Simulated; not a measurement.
HBF, SMILES `[BH-]F` (charge -1, multiplicity 3).

Z-matrix (Å, degrees):
```
B
F 1 1.4003
H 1 1.2108 2 121.13
```
Charge -1, spin multiplicity 3.

### Question
Give the CASSCF energy (for this triplet the active space holds a single configuration, so it equals the ROHF energy) and the corrected energy for frozen-core fic-MRCISD+Q@CASSCF(2e,2o)/aug-cc-pVTZ // B3LYP-D3(BJ)/def2-TZVPD.

### Answer

```json
{
  "CASSCF energy": "-124.6984 Ha",
  "corrected_energy": "-125.0652 Ha",
  "weight_of_the_reference": "0.924"
}
```
